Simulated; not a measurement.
mer-MoBr3(py)3 (C15H15Br3MoN3). The state is a quartet with charge 0. Geometry r2SCAN-D4/def2-SVP.

```tsv
atom	x (Å)	y (Å)	z (Å)
Mo1	1.0291	0.3324	-0.2366
Br2	0.0391	2.6892	-0.5911
Br3	1.7596	-2.1083	0.1766
Br4	3.3866	1.0916	-0.7778
N5	-1.0344	-0.3316	0.2376
C6	-1.5285	-1.4792	-0.2768
C7	-2.8212	-1.9222	-0.0112
C8	-3.6380	-1.1677	0.8346
C9	-3.1250	0.0139	1.3755
C10	-1.8290	0.4021	1.0476
H11	-0.8407	-2.0568	-0.9002
H12	-3.1711	-2.8547	-0.4601
H13	-4.6554	-1.4944	1.0678
H14	-3.7207	0.6427	2.0411
H15	-1.4002	1.3383	1.4149
N16	0.6590	-0.1542	-2.3456
C17	-0.4748	0.2305	-2.9692
C18	-0.7351	-0.0785	-4.3011
C19	0.2137	-0.8038	-5.0256
C20	1.3907	-1.1927	-4.3831
C21	1.5786	-0.8537	-3.0459
H22	-1.1702	0.8247	-2.3698
H23	-1.6681	0.2585	-4.7583
H24	0.0407	-1.0568	-6.0756
H25	2.1674	-1.7549	-4.9063
H26	2.4812	-1.1336	-2.4977
N27	1.3260	0.7941	1.8895
C28	0.9627	-0.0750	2.8564
C29	1.1327	0.2013	4.2099
C30	1.7095	1.4167	4.5854
C31	2.0937	2.3114	3.5846
C32	1.8856	1.9694	2.2512
H33	0.5476	-1.0260	2.5109
H34	0.8231	-0.5379	4.9521
H35	1.8622	1.6602	5.6408
H36	2.5552	3.2719	3.8245
H37	2.1683	2.6334	1.4309
```

In the def2 sets Mo takes a core potential; there is no spin–orbit coupling. B3LYP takes the VWN-RPA correlation. Single mean-field runs in def2-SVP, def2-TZVP are fitted with def2-universal-jkfit.

(1) Estimate the α-spin orbital energies around the gap (eV) with LDA (SPW92)/def2-TZVP, PBE-D4/def2-SVP, r2SCAN-D4/def2-TZVP, B3LYP-D4/def2-TZVP, r2SCAN0-D4/def2-TZVP.

## Answers

(1) 
```tsv
orbital	LDA (SPW92)/def2-TZVP	PBE-D4/def2-SVP	r2SCAN-D4/def2-TZVP	B3LYP-D4/def2-TZVP	r2SCAN0-D4/def2-TZVP
HOMO−5	-6.18	-5.76	-6.18	-6.77	-7.24
HOMO−4	-6.09	-5.65	-6.07	-6.66	-7.11
HOMO−3	-5.59	-5.13	-5.53	-6.10	-6.52
HOMO−2	-4.61	-4.37	-4.83	-5.44	-6.04
HOMO−1	-4.44	-4.19	-4.69	-5.33	-5.95
HOMO	-4.15	-3.90	-4.40	-5.05	-5.65
LUMO	-2.75	-2.46	-2.55	-2.00	-1.82
LUMO+1	-2.59	-2.28	-2.33	-1.76	-1.56
LUMO+2	-2.56	-2.24	-2.31	-1.74	-1.54
LUMO+3	-2.37	-2.03	-2.02	-1.46	-1.22
LUMO+4	-2.04	-1.70	-1.65	-1.06	-0.79
LUMO+5	-2.03	-1.68	-1.64	-1.06	-0.79
β HOMO	-5.49	-5.03	-5.43	-5.97	-6.38
β LUMO	-3.63	-3.13	-3.04	-2.55	-2.22
```

Run times: 5 timed runs behind this (inputs of 37 atoms) needed 14 to 27 s of wall time each (median 23 s), on one NVIDIA H100 GPU, with 2 threads of AMD EPYC 7R13. For example: PBE-D4/def2-SVP single point, 14 s; r2SCAN-D4/def2-TZVP single point, 23 s; B3LYP-D4/def2-TZVP single point, 25 s; r2SCAN0-D4/def2-TZVP single point, 27 s. Launch command: `dft run in.yaml --threads 2 --pin off --events-out ev --progress --plain --max-ram 32768MiB --backend cuda --devices 0, --max-vram 18GiB`. This isn't a like-for-like benchmark. The hosts and some GPUs were shared, so the times are rough. The program was a development build.
